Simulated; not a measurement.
Reaction (substitution at a C–Ge bond): `[CH3][Ge]([CH3])([CH3])[CH3]` + `S[SiH2]S` → `CS[SiH2]S` + `[CH3][GeH]([CH3])[CH3]`

Program: an electronic-structure code. Geometries: PBE0-D4/def2-TZVP. ΔE: electronic, gas phase. CCSD(T)/CBS adds triple-zeta CCSD(T) − MP2 to the extrapolated MP2 energy (def2 sets, frozen cores). DFT in def2-TZVPP. For Ge outer-core shells are correlated without core-valence functions, which leaves a few kJ/mol of doubt a bond. Scalar relativity is left out up to krypton. Each species was taken in one conformer, which may not be the lowest.

| level | ΔE (kJ/mol) |
| --- | --- |
| r2SCANh-D4 | 36.5 |
| CCSD/CBS(def2) | 39.9 |

(1) What does CCSD(T)/CBS give? (An estimate is asked.)

Largest T1 diagnostic among the species: 0.011.

Answers

(1) The program gave: +39.1 kJ/mol. The listed levels differ from it by -2.6, 0.8 kJ/mol.

From BLYP to BHLYP (50 % exact exchange), in def2-TZVPP and without D4, ΔE moves by +3.2 kJ/mol. Leaving LDA and LC-ωPBE aside and taking each functional with its dispersion term where it has one, the values, not all of them listed here, spread over 8.0 kJ/mol, from revPBE-D4 to PBE-QIDH. At CCSD(T), def2-SVP lies −4.2 kJ/mol from the extrapolated value and def2-TZVPP +4.1 kJ/mol.

CCSD(T)/CBS has its own doubt, a few kJ/mol and more with outer-core shells, so smaller differences from it don't rank the levels.

Wall times of runs on species here (7 to 17 atoms): revPBE-D4/def2-TZVPP single point (4 runs), 1.8 to 2.8 s each on 2 to 4 threads, plus one NVIDIA H100 GPU for one of the runs; PBE0-D4/def2-TZVP vibrational analysis (3 runs), 75 s to 2.7 min each on 2 to 4 threads. They ran on various AMD EPYC and Intel Xeon processors (where recorded). Some hosts and some GPUs were shared, so the times are rough. The program was a development build.
